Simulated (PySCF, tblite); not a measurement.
Isomers of C6H13NOSi, one GFN2-xTB conformer each. Single-point energies are computed at PBE0/pcSseg-1 (PySCF, gas phase, no added dispersion term), electronic only.

Problem. Rank them by PBE0/pcSseg-1 energy, lowest first (kcal/mol).
A. `[H]/[N:7]=[CH:6]/[C@H:5]1[CH2:4][Si:2]([CH3:1])([CH3:3])[O:9][CH2:8]1` with C4–C5–C6–N7 115°, C1–Si2–C4–C5 96°, Si2–C4–C5–C6 155°, C4–C5–C8–O9 -38°, C5–C8–O9–Si2 24°
B. `[CH3:1][CH:2]([CH3:3])[NH:4][Si@@H:5]1[CH:6]=[CH:7][CH2:8][O:9]1` with C1–C2–N4–Si5 88°, C2–N4–Si5–C6 -91°
C. `[H]/[N:4]=[CH:3]/[C@:2]([CH3:1])([CH:5]=[O:6])[CH2:7][CH2:8][SiH3:9]` with C1–C2–C3–N4 -92°, C1–C2–C5–O6 -105°, C1–C2–C7–C8 -174°, C2–C7–C8–Si9 180°
D. `[CH3:1][C@H:2]([OH:3])/[C:4](=[N:5]\[SiH3:6])[CH:7]1[CH2:8][CH2:9]1` with C1–C2–O3–H -179°, C1–C2–C4–N5 95°, C2–C4–C7–C8 -148°
E. `[CH3:1][CH2:2][NH:3][C:4](=[O:5])[CH2:6]/[CH:7]=[CH:8]\[SiH3:9]` with C1–C2–N3–C4 116°, C2–N3–C4–O5 6°, N3–C4–C6–C7 70°, C4–C6–C7–C8 -110°
F. `[CH3:1][CH2:2][CH2:3][NH:4][Si@@H:5]1[CH:6]=[CH:7][CH2:8][O:9]1` with C1–C2–C3–N4 62°, C2–C3–N4–Si5 72°, C3–N4–Si5–C6 -87°
G. `[CH2:1]=[N:2][SiH2:3][C@@H:4]([CH3:5])[CH2:6][C:7]([CH3:8])=[O:9]` with C1–N2–Si3–C4 -120°, N2–Si3–C4–C5 101°, Si3–C4–C6–C7 -48°, C4–C6–C7–C8 -153°
H. `[CH2:1]=[CH:2][C@H:3]([CH3:4])[NH:5][SiH2:6][C:7]([CH3:8])=[O:9]` with C1–C2–C3–C4 -117°, C2–C3–N5–Si6 146°, C3–N5–Si6–C7 175°, N5–Si6–C7–C8 177°
I. `[NH2:1][CH2:2][CH2:3][SiH2:4][O:5][C@:6]12[CH2:7][C@H:8]1[CH2:9]2` with H–N1–C2–C3 60° and -59°, N1–C2–C3–Si4 -179°, C2–C3–Si4–O5 56°, C3–Si4–O5–C6 177°, Si4–O5–C6–C7 33°

Solution. A (0.0), B (1.2), F (3.8), E (33.9), G (35.7), H (40.9), C (51.2), D (52.1), I (66.2).

As drawn, the lowest has a C=N bond, which the highest lacks; the highest has a three-membered ring, which the lowest lacks. Neighbours under 2.5 kcal/mol apart ([H]/N=C/[C@@H]1CO[Si](C)(C)C1 and CC(C)N[Si@@H]1C=CCO1; CCNC(=O)C/C=C\[SiH3] and C=N[SiH2][C@@H](C)CC(C)=O; [H]/N=C/[C@](C)(C=O)CC[SiH3] and C[C@H](O)/C(=N\[SiH3])C1CC1) can change places with a better method, another conformer or zero-point energy. GFN2-xTB itself gives, in the same order: 26.7, 0.0, 2.7, 37.4, 40.6, 47.3, 61.9, 33.9, 51.2. GFN2-xTB puts CC(C)N[Si@@H]1C=CCO1 lowest instead; measured from each level's own lowest isomer, the values differ by up to 26.7 kcal/mol ([H]/N=C/[C@@H]1CO[Si](C)(C)C1: 26.7 against 0.0).

Problem. Which frontier levels, dipoles and rotational constants go with these structures?

Solution. 
```csv
SMILES,"HOMO (eV, PBE0/pcSseg-1)",LUMO (eV),dipole (D),"A, B, C (MHz)"
[H]/N=C/[C@@H]1CO[Si](C)(C)C1,-7.31,-0.05,1.99,"2720, 769.3, 757.2"
CC(C)N[Si@@H]1C=CCO1,-6.74,-0.01,1.63,"3361, 733.5, 644.6"
CCCN[Si@@H]1C=CCO1,-6.76,-0.06,1.88,"2814, 791.6, 700.7"
CCNC(=O)C/C=C\[SiH3],-7.16,-0.81,3.06,"1817, 765.3, 619.4"
C=N[SiH2][C@@H](C)CC(C)=O,-6.37,-0.74,2.89,"2995, 746.3, 673.1"
C=C[C@H](C)N[SiH2]C(C)=O,-6.77,-0.94,1.95,"2856, 632.2, 536.3"
[H]/N=C/[C@](C)(C=O)CC[SiH3],-7.34,-0.85,1.44,"1904, 771.6, 695.1"
C[C@H](O)/C(=N\[SiH3])C1CC1,-6.67,-0.62,2.81,"1729, 1071, 778.8"
NCC[SiH2]O[C@]12C[C@H]1C2,-6.52,0.74,2.03,"3394, 592.0, 548.3"
```

Problem. What happens when harmonic zero-point energies from GFN2-xTB frequencies are added?

Solution. 
```csv
SMILES,ZPE (kcal/mol),electronic (kcal/mol),with ZPE (kcal/mol)
[H]/N=C/[C@@H]1CO[Si](C)(C)C1,114.1,0.0,0.0
CC(C)N[Si@@H]1C=CCO1,113.8,1.2,0.9
CCCN[Si@@H]1C=CCO1,114.3,3.8,3.9
CCNC(=O)C/C=C\[SiH3],109.4,33.9,29.2
C=N[SiH2][C@@H](C)CC(C)=O,110.2,35.7,31.8
C=C[C@H](C)N[SiH2]C(C)=O,109.7,40.9,36.5
[H]/N=C/[C@](C)(C=O)CC[SiH3],108.6,51.2,45.7
C[C@H](O)/C(=N\[SiH3])C1CC1,109.7,52.1,47.7
NCC[SiH2]O[C@]12C[C@H]1C2,111.9,66.2,64.0
```

The zero-point energies span 5.7 kcal/mol. The order is unchanged.

Problem. As an exercise, what shares would exp(−E/RT) give at 2000 K from these electronic energies alone (no entropy, no degeneracies)?

Solution. RT = 3.974 kcal/mol: [H]/N=C/[C@@H]1CO[Si](C)(C)C1 47.0 %, CC(C)N[Si@@H]1C=CCO1 34.8 %, CCCN[Si@@H]1C=CCO1 18.1 %, CCNC(=O)C/C=C\[SiH3] under 0.1 %, C=N[SiH2][C@@H](C)CC(C)=O under 0.1 %, C=C[C@H](C)N[SiH2]C(C)=O under 0.1 %, [H]/N=C/[C@](C)(C=O)CC[SiH3] under 0.1 %, C[C@H](O)/C(=N\[SiH3])C1CC1 under 0.1 %, NCC[SiH2]O[C@]12C[C@H]1C2 under 0.1 %.

Wall time of the runs with 22 atoms in the input: PBE0/pcSseg-1 NMR shielding in PySCF (9 runs), 50 s to 1.9 min each. They ran on one thread of various Arm Neoverse processors. Each time covers all that its run computed. The hosts were shared with other jobs, which can slow a run.
